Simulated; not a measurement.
Results of a calculation; reference values are marked as such.
Pu VI, 89 electrons, occupied as [Rn] 5f3. Code: a radial shooting solver on a logarithmic mesh with Libxc functionals. Model: scalar-relativistic Kohn-Sham, PBE, spin-polarised, spherical densities, finite nucleus; open shells are filled with parallel spins first (spin-orbit coupling, left out, can overturn this in heavy ions); Fermi nuclear charge, rms radius 5.8948 fm.

Normalised radial functions P(r) = r R(r), r in bohr:

r           5d up    5f up
0.001979   0.0002   0.0000
0.003048   0.0006   0.0000
0.004732   0.0018   0.0000
0.007289   0.0054   0.0000
0.01132    0.0165   0.0002
0.01743    0.0465   0.0011
0.02707    0.1217   0.0050
0.0417     0.2680   0.0199
0.06474    0.4587   0.0702
0.09973    0.4658   0.1953
0.1548    -0.0359   0.4038
0.2385    -0.6812   0.5082
0.3703    -0.2906   0.1771
0.5704     0.9386  -0.5325
0.8857     1.1974  -0.9931
1.364      0.4882  -0.8078
2.118      0.0642  -0.3443
3.263      0.0020  -0.0671
5.067      0.0000  -0.0035

5d up: eigenvalue -168.23 eV, 2 radial nodes at r = 0.152, 0.412 bohr, <r> = 0.835 bohr, 90 % of the charge inside 1.21 bohr. 5f up: eigenvalue -60.093 eV, 1 radial node at r = 0.417 bohr, <r> = 1.17 bohr, 90 % of the charge inside 1.80 bohr.

Cost: the calculation behind this took 0.42 s on one thread (processor not recorded).
